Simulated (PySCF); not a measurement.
PySCF job for ClH₅OSi₂, SMILES O[Si@@H]([SiH3])Cl, M06-2X/def2-TZVP. The structure is a stationary point at B3LYP-D3(BJ)/def2-SVP. The structure was generated by enumeration; whether it is a known compound was not checked. Other conformers were not sampled.

```python
import numpy as np
from pyscf import gto, scf, dft, lo
from pyscf.data import radii
from pyscf.prop.polarizability import rks as pol

mol = gto.M(
    atom='''
    O     0.70285526    1.78261699   -0.28557148
    Si    0.02478603    0.46068597    0.46096933
    Si   -1.75135648   -0.25057706   -0.88273462
    Cl    1.40088838   -1.11397331    0.56899328
    H     1.45441322    2.20797532    0.14681949
    H    -0.34097005    0.76945754    1.87308185
    H    -1.22552035   -0.59949922   -2.23294620
    H    -2.36739621   -1.45977580   -0.26344810
    H    -2.78648475    0.81692754   -1.00710718
    ''',
    basis='def2-TZVP',
    charge=0,
    spin=0,
    max_memory=1600,
    verbose=4,
)
mf = dft.RKS(mol, xc='m06-2x').density_fit(auxbasis='def2-universal-jkfit')
mf.grids.level = 4
mf.conv_tol = 1e-10
mf.max_cycle = 100
mf.kernel()
mf.analyze()

# [left out here: the lines that compute and print the populations, bond orders and multipoles]
```

Log of the run:

```
[...]
MO #70  energy= 0.716915438672606  occ= 0
MO #71  energy= 0.733895570167867  occ= 0
MO #72  energy= 0.776475744139796  occ= 0
MO #73  energy= 0.929306683764661  occ= 0
MO #74  energy= 0.936061597303731  occ= 0
MO #75  energy= 0.938584967231911  occ= 0
MO #76  energy= 0.950323980655067  occ= 0
MO #77  energy= 0.994033948554345  occ= 0
MO #78  energy= 1.00922812219542   occ= 0
MO #79  energy= 1.03271783225263   occ= 0
MO #80  energy= 1.03639072774657   occ= 0
MO #81  energy= 1.06600951047805   occ= 0
MO #82  energy= 1.06792947967323   occ= 0
MO #83  energy= 1.08415721098248   occ= 0
MO #84  energy= 1.08982460606614   occ= 0
MO #85  energy= 1.10663411860113   occ= 0
MO #86  energy= 1.14007108705379   occ= 0
MO #87  energy= 1.14734463101588   occ= 0
MO #88  energy= 1.17481709961152   occ= 0
MO #89  energy= 1.18464457172803   occ= 0
MO #90  energy= 1.21659291232515   occ= 0
MO #91  energy= 1.23304929876143   occ= 0
MO #92  energy= 1.25243330647225   occ= 0
MO #93  energy= 1.25663340093866   occ= 0
MO #94  energy= 1.33075048715645   occ= 0
MO #95  energy= 1.36137874216828   occ= 0
MO #96  energy= 1.40484613349843   occ= 0
MO #97  energy= 1.41642058747541   occ= 0
MO #98  energy= 1.43546720280368   occ= 0
MO #99  energy= 1.49477471181295   occ= 0
MO #100 energy= 1.52995043605679   occ= 0
MO #101 energy= 1.56198590687429   occ= 0
MO #102 energy= 1.60918380209273   occ= 0
MO #103 energy= 1.63125929000134   occ= 0
MO #104 energy= 1.68990866831015   occ= 0
MO #105 energy= 1.75446899949272   occ= 0
MO #106 energy= 1.82318589041061   occ= 0
MO #107 energy= 1.83802063750134   occ= 0
MO #108 energy= 1.85301751783046   occ= 0
MO #109 energy= 1.86109965888182   occ= 0
MO #110 energy= 1.87709801736397   occ= 0
MO #111 energy= 1.8848372221918    occ= 0
MO #112 energy= 1.90657670350346   occ= 0
MO #113 energy= 1.93708748811277   occ= 0
MO #114 energy= 1.94919504205633   occ= 0
MO #115 energy= 1.96819238102111   occ= 0
MO #116 energy= 1.97242175511948   occ= 0
MO #117 energy= 1.9799579551944    occ= 0
MO #118 energy= 1.99689009271759   occ= 0
MO #119 energy= 2.02863698437063   occ= 0
MO #120 energy= 2.03739627684903   occ= 0
MO #121 energy= 2.07433319663239   occ= 0
MO #122 energy= 2.12884740633436   occ= 0
MO #123 energy= 2.13225819498005   occ= 0
MO #124 energy= 2.18067933676077   occ= 0
MO #125 energy= 2.22561746673303   occ= 0
MO #126 energy= 2.24431634193737   occ= 0
MO #127 energy= 2.26660517324038   occ= 0
MO #128 energy= 2.27461517636051   occ= 0
MO #129 energy= 2.27901194840575   occ= 0
MO #130 energy= 2.30445688891632   occ= 0
MO #131 energy= 2.33299601060652   occ= 0
MO #132 energy= 2.34308561405494   occ= 0
MO #133 energy= 2.35435138180449   occ= 0
MO #134 energy= 2.36903133964499   occ= 0
MO #135 energy= 2.4573816838677    occ= 0
MO #136 energy= 2.52835876983334   occ= 0
MO #137 energy= 2.56148191541281   occ= 0
MO #138 energy= 2.6316382558838    occ= 0
MO #139 energy= 2.74303521121643   occ= 0
MO #140 energy= 2.76557072343113   occ= 0
MO #141 energy= 2.82438839951428   occ= 0
MO #142 energy= 2.83802699544447   occ= 0
MO #143 energy= 2.86583863361791   occ= 0
MO #144 energy= 2.93568658602861   occ= 0
MO #145 energy= 2.94575057941603   occ= 0
MO #146 energy= 3.40460760942656   occ= 0
MO #147 energy= 3.82238587372552   occ= 0
MO #148 energy= 5.14710353957765   occ= 0
MO #149 energy= 5.15383486411137   occ= 0
MO #150 energy= 5.19143626853529   occ= 0
MO #151 energy= 5.20687488788471   occ= 0
MO #152 energy= 5.40713335942854   occ= 0
MO #153 energy= 5.4350190610839    occ= 0
MO #154 energy= 6.14003790507523   occ= 0
MO #155 energy= 6.24426621994738   occ= 0
MO #156 energy= 6.26476315836516   occ= 0
MO #157 energy= 6.28392963820829   occ= 0
MO #158 energy= 6.33770398607041   occ= 0
MO #159 energy= 6.36711998430739   occ= 0
MO #160 energy= 6.45346616781662   occ= 0
MO #161 energy= 6.47951061581592   occ= 0
MO #162 energy= 6.55387528422944   occ= 0
MO #163 energy= 6.58784265224808   occ= 0
MO #164 energy= 6.88361306822434   occ= 0
MO #165 energy= 6.97563596022138   occ= 0
MO #166 energy= 10.6550292101366   occ= 0
MO #167 energy= 10.8056893194473   occ= 0
MO #168 energy= 10.8344718962127   occ= 0
MO #169 energy= 10.8446744356606   occ= 0
MO #170 energy= 11.3669609336364   occ= 0
MO #171 energy= 25.0203146753152   occ= 0
MO #172 energy= 43.6119092952375   occ= 0
 ** Mulliken pop on meta-lowdin orthogonal AOs  **
 ** Mulliken pop  **
pop of  0 O 1s            1.99998
pop of  0 O 2s            1.63662
pop of  0 O 3s            0.00294
pop of  0 O 4s            0.00097
pop of  0 O 5s            0.00009
pop of  0 O 2px           1.61487
pop of  0 O 2py           1.67362
pop of  0 O 2pz           1.79638
pop of  0 O 3px           0.00454
pop of  0 O 3py           0.00470
pop of  0 O 3pz           0.00572
pop of  0 O 4px           0.00064
pop of  0 O 4py           0.00125
pop of  0 O 4pz           0.00101
pop of  0 O 3dxy          0.00168
pop of  0 O 3dyz          0.00330
pop of  0 O 3dz^2         0.00217
pop of  0 O 3dxz          0.00349
pop of  0 O 3dx2-y2       0.00135
pop of  0 O 4dxy          0.00023
pop of  0 O 4dyz          0.00036
pop of  0 O 4dz^2         0.00023
pop of  0 O 4dxz          0.00023
pop of  0 O 4dx2-y2       0.00016
pop of  0 O 4f-3          0.00034
pop of  0 O 4f-2          0.00036
pop of  0 O 4f-1          0.00004
pop of  0 O 4f+0          0.00017
pop of  0 O 4f+1          0.00003
pop of  0 O 4f+2          0.00006
pop of  0 O 4f+3          0.00023
pop of  1 Si 1s           1.99999
pop of  1 Si 2s           1.99970
pop of  1 Si 3s           1.01584
pop of  1 Si 4s           0.00540
pop of  1 Si 5s           0.00029
pop of  1 Si 2px          1.99993
pop of  1 Si 2py          1.99993
pop of  1 Si 2pz          1.99994
pop of  1 Si 3px          0.67809
pop of  1 Si 3py          0.52400
pop of  1 Si 3pz          0.82030
pop of  1 Si 4px          0.01057
pop of  1 Si 4py          0.01033
pop of  1 Si 4pz          0.01192
pop of  1 Si 5px          0.00044
pop of  1 Si 5py          0.00138
pop of  1 Si 5pz          0.00068
pop of  1 Si 6px          0.00003
pop of  1 Si 6py          0.00007
pop of  1 Si 6pz          0.00004
pop of  1 Si 3dxy         0.01192
pop of  1 Si 3dyz         0.01075
pop of  1 Si 3dz^2        0.01051
pop of  1 Si 3dxz         0.01492
pop of  1 Si 3dx2-y2      0.01604
pop of  1 Si 4dxy         0.00278
pop of  1 Si 4dyz         0.00164
pop of  1 Si 4dz^2        0.00310
pop of  1 Si 4dxz         0.00112
pop of  1 Si 4dx2-y2      0.00146
pop of  1 Si 4f-3         0.00132
pop of  1 Si 4f-2         0.00110
pop of  1 Si 4f-1         0.00045
pop of  1 Si 4f+0         0.00082
pop of  1 Si 4f+1         0.00104
pop of  1 Si 4f+2         0.00031
pop of  1 Si 4f+3         0.00102
pop of  2 Si 1s           1.99999
pop of  2 Si 2s           1.99969
pop of  2 Si 3s           1.10892
pop of  2 Si 4s           0.00296
pop of  2 Si 5s           0.00025
pop of  2 Si 2px          1.99993
pop of  2 Si 2py          1.99993
pop of  2 Si 2pz          1.99993
pop of  2 Si 3px          0.86735
pop of  2 Si 3py          0.85648
pop of  2 Si 3pz          0.87061
pop of  2 Si 4px          0.00972
pop of  2 Si 4py          0.00924
pop of  2 Si 4pz          0.00919
pop of  2 Si 5px          0.00022
pop of  2 Si 5py          0.00030
pop of  2 Si 5pz          0.00026
pop of  2 Si 6px          0.00001
pop of  2 Si 6py          0.00002
pop of  2 Si 6pz          0.00001
pop of  2 Si 3dxy         0.00868
pop of  2 Si 3dyz         0.00573
pop of  2 Si 3dz^2        0.00463
pop of  2 Si 3dxz         0.00968
pop of  2 Si 3dx2-y2      0.00361
pop of  2 Si 4dxy         0.00219
pop of  2 Si 4dyz         0.00079
pop of  2 Si 4dz^2        0.00193
pop of  2 Si 4dxz         0.00082
pop of  2 Si 4dx2-y2      0.00059
pop of  2 Si 4f-3         0.00042
pop of  2 Si 4f-2         0.00080
pop of  2 Si 4f-1         0.00014
pop of  2 Si 4f+0         0.00052
pop of  2 Si 4f+1         0.00073
pop of  2 Si 4f+2         0.00015
pop of  2 Si 4f+3         0.00057
pop of  3 Cl 1s           1.99999
pop of  3 Cl 2s           1.99975
pop of  3 Cl 3s           1.86450
pop of  3 Cl 4s           0.00142
pop of  3 Cl 5s           0.00024
pop of  3 Cl 2px          1.99998
pop of  3 Cl 2py          1.99997
pop of  3 Cl 2pz          1.99998
pop of  3 Cl 3px          1.77393
pop of  3 Cl 3py          1.72620
pop of  3 Cl 3pz          1.94122
pop of  3 Cl 4px          0.00197
pop of  3 Cl 4py          0.00171
pop of  3 Cl 4pz          0.00200
pop of  3 Cl 5px          0.00027
pop of  3 Cl 5py          0.00039
pop of  3 Cl 5pz          0.00007
pop of  3 Cl 6px          0.00012
pop of  3 Cl 6py          0.00017
pop of  3 Cl 6pz          0.00013
pop of  3 Cl 3dxy         0.00886
pop of  3 Cl 3dyz         0.00173
pop of  3 Cl 3dz^2        0.00315
pop of  3 Cl 3dxz         0.00155
pop of  3 Cl 3dx2-y2      0.00357
pop of  3 Cl 4dxy         0.00035
pop of  3 Cl 4dyz         0.00021
pop of  3 Cl 4dz^2        0.00016
pop of  3 Cl 4dxz         0.00017
pop of  3 Cl 4dx2-y2      0.00044
pop of  3 Cl 4f-3         0.00041
pop of  3 Cl 4f-2         0.00020
pop of  3 Cl 4f-1         0.00023
pop of  3 Cl 4f+0         0.00013
pop of  3 Cl 4f+1         0.00018
pop of  3 Cl 4f+2         0.00002
pop of  3 Cl 4f+3         0.00051
pop of  4 H 1s            0.62734
pop of  4 H 2s            0.00715
pop of  4 H 3s            0.00565
pop of  4 H 2px           0.00103
pop of  4 H 2py           0.00122
pop of  4 H 2pz           0.00138
pop of  5 H 1s            1.10288
pop of  5 H 2s            0.00406
pop of  5 H 3s            0.00131
pop of  5 H 2px           0.00034
pop of  5 H 2py           0.00047
pop of  5 H 2pz           0.00455
pop of  6 H 1s            1.05858
pop of  6 H 2s            0.00353
pop of  6 H 3s            0.00046
pop of  6 H 2px           0.00051
pop of  6 H 2py           0.00027
pop of  6 H 2pz           0.00323
pop of  7 H 1s            1.06532
pop of  7 H 2s            0.00316
pop of  7 H 3s            0.00055
pop of  7 H 2px           0.00073
pop of  7 H 2py           0.00267
pop of  7 H 2pz           0.00066
pop of  8 H 1s            1.06536
pop of  8 H 2s            0.00317
pop of  8 H 3s            0.00055
pop of  8 H 2px           0.00196
pop of  8 H 2py           0.00201
pop of  8 H 2pz           0.00008
 [note: PySCF takes these on meta-Lowdin orbitals]
 ** Mulliken atomic charges  **
charge of    0O =     -0.75776
charge of    1Si =      0.84082
charge of    2Si =      0.22301
charge of    3Cl =     -0.33587
charge of    4H =      0.35622
charge of    5H =     -0.11361
charge of    6H =     -0.06658
charge of    7H =     -0.07310
charge of    8H =     -0.07313
Dipole moment(X, Y, Z, Debye): -0.30133,  1.23159,  0.72992
Mulliken charges [-0.5495  0.4647  0.0362 -0.2503  0.3365 -0.0224  0.0012 -0.0059 -0.0104] spin [0. 0. 0. 0. 0. 0. 0. 0. 0.]
lowdin charges [-0.138  -0.236   0.1384  0.1749  0.1831 -0.041  -0.0243 -0.0272 -0.0298] spin [0. 0. 0. 0. 0. 0. 0. 0. 0.]
meta_lowdin charges [-0.7578  0.8408  0.223  -0.3359  0.3562 -0.1136 -0.0666 -0.0731 -0.0731] spin [0. 0. 0. 0. 0. 0. 0. 0. 0.]
IAO charges [-0.8058  0.9318  0.3146 -0.3586  0.3727 -0.15   -0.0963 -0.1043 -0.104 ] spin [0. 0. 0. 0. 0. 0. 0. 0. 0.]
bond order O1-Si2: Mayer 1.177, Wiberg (Lowdin) 1.697
bond order Si2-Si3: Mayer 0.936, Wiberg (Lowdin) 1.115
bond order Si2-Cl4: Mayer 1.122, Wiberg (Lowdin) 1.759
bond order O1-H5: Mayer 0.865, Wiberg (Lowdin) 1.014
bond order Si2-H5: Mayer 0.032, Wiberg (Lowdin) 0.109
bond order Si2-H6: Mayer 0.931, Wiberg (Lowdin) 0.929
bond order Si3-H7: Mayer 0.952, Wiberg (Lowdin) 0.959
bond order Si3-H8: Mayer 0.953, Wiberg (Lowdin) 0.959
bond order Si3-H9: Mayer 0.950, Wiberg (Lowdin) 0.961
dipole / D [-0.3013  1.2316  0.7299] traceless quadrupole (Buckingham) / D A [[ 1.7571  5.7882  1.0374]
 [ 5.7882 -0.0228  4.3166]
 [ 1.0374  4.3166 -1.7343]]
ESP charges [-0.6024  0.3691  0.1496 -0.1963  0.4338 -0.0544 -0.0215 -0.0522 -0.0257]
Isotropic polarizability 68.85346267
Polarizability anisotropy 10.4592977442
 [note: both in bohr^3. PySCF forms this anisotropy from the diagonal elements only, so it depends on the axes; with the off-diagonal elements (xy -2.58, xz 8.34, yz 0.80) the rotationally invariant anisotropy is considerably larger]
```

The calculation finished and met its thresholds.

Cost: roughly 4 core-minutes.
